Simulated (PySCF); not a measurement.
**Static response to an electric field**

Compound: RuCp(CO)2Me, C8H8O2Ru (singlet state).
Cartesian coordinates in Å at the PBE0-D3(BJ)/def2-SVP level; atoms count from 1:
```xyz
19
C8H8O2Ru angstrom
Ru     0.0700    0.2680   -0.4488
C      1.2830    0.9050    1.3571
C      1.1769   -0.5279    1.3614
C     -0.1967   -0.8581    1.5080
C     -0.9470    0.3470    1.5714
C     -0.0207    1.4416    1.4859
H      2.2074    1.4755    1.2826
H      2.0054   -1.2312    1.3005
H     -0.6111   -1.8646    1.5334
H     -2.0254    0.4253    1.6963
H     -0.2774    2.4991    1.5244
C      1.3733    0.2565   -1.7571
O      2.2001    0.2476   -2.5550
C     -1.0253    1.3077   -1.5110
O     -1.7170    1.9644   -2.1519
C     -0.7728   -1.4274   -1.4103
H     -1.7812   -1.5991   -1.0046
H     -0.1460   -2.3063   -1.1962
H     -0.8582   -1.3296   -2.5015
```

Level: PBE0/def2-SVPD (PySCF), static field, nuclei fixed, core orbitals frozen in the response. The polarisability tensor in these axes (au):

```
x   120.95  -3.56   1.61
y    -3.56 114.39  -1.46
z     1.61  -1.46 144.57
```

Give the principal values, the mean and the anisotropy Δα = √{½[(α1 − α2)² + (α2 − α3)² + (α1 − α3)²]}.

Principal values 112.81, 122.32 and 144.78 au; mean 126.64 au = 18.77 Å³ = 20.88 × 10⁻⁴⁰ C²·m²/J; Δα = 28.43 au (22 % of the mean).

What is the dipole moment, and where does it point?

(0.20, -0.34, 3.44) D, 3.47 D in size, pointing from the negative to the positive side. Measured along this direction, the outermost atoms are O13, O15 and H19 at the negative end and H9 and C4 at the positive end.

Find the Langevin capture rate constant for H3+ (3.023 u) meeting this molecule (237.957 u), k = 2.342 × 10⁻⁹ cm³/s × √(α in Å³ / reduced mass in u).

The reduced mass is 2.99 u, so k = 5.87 × 10⁻⁹ cm³/s. The formula leaves out the permanent dipole, which adds to the capture rate.

Molar refractivity from α?

Lorentz–Lorenz: R = (4π/3)N_A α = 2.5225 cm³/(mol·Å³) × 18.77 Å³ = 47.3 cm³/mol, in the limit of long wavelengths.

What would n − 1 = 2πNα be for an ideal gas of these molecules at 273.15 K and 1 atm, electronic part alone?

N = p/kT = 2.6868 × 10¹⁹ cm⁻³, so n − 1 = 2π × N × 18.77 × 10⁻²⁴ cm³ = 3168 × 10⁻⁶ at long wavelengths.

Rayleigh depolarisation ratio (linearly polarised light, static tensor)?

ρ = 3Δα²/(45ᾱ² + 4Δα²) = 2424.2/(721654 + 3232.3) = 0.00334.

Orientational against electronic polarisability at 250 K (dilute gas, rigid molecules)?

In Gaussian units μ²/3kT = 116.09 Å³ against 18.77 Å³, a ratio of 6.19; the Debye molar polarisation (4π/3)N_A(α + μ²/3kT) is 340.2 cm³/mol, leaving out the vibrational part.

Isolated species at its PBE0-D3(BJ)/def2-SVP geometry, gas phase. Atoms past krypton carry effective core potentials; spin–orbit coupling is left out.

These values come from a run that also computed excited states. On one thread of an Intel Xeon 6975P-C, on a shared host, this took 1.8 min wall (with the writing of density and orbital grids) and 1.5 GiB of memory at its peak.
